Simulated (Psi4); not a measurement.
Oxiranyl anion (C2H3O, deprotonated oxirane with the three-membered ring intact, not the enolate isomer), charge -1, singlet, geometry from GFN2-xTB (a gas-phase anion, which may not be bound at this level), atoms displaced at random by about 0.02 Å a coordinate.

Psi4 was given this input:
```
memory 2 GB

molecule mol {
-1 1
  C     0.110042    0.862834   -0.424054
  O     0.020448    0.003085    0.795579
  C     0.036067   -0.647931   -0.417375
  H    -0.941007    1.274108   -0.604263
  H    -0.885099   -1.221770   -0.631850
  H     0.906874   -1.247691   -0.602846
}

set basis 3-21g
set reference rhf

optimize('scf')
print_variables()
```

**Question.** What does this run give for the number of basis functions, nuclear repulsion energy at the optimised geometry, total energy at the end of the optimisation?

**Answer.** 
```json
{
 "number_of_basis_functions": "33",
 "nuclear_repulsion_energy_at_the_optimised_geometry": "65.3662 Eh",
 "total_energy_at_the_end_of_the_optimisation": "-151.3129 Eh"
}
```

A gas-phase anion may not be bound at this level; its values then depend on the basis.
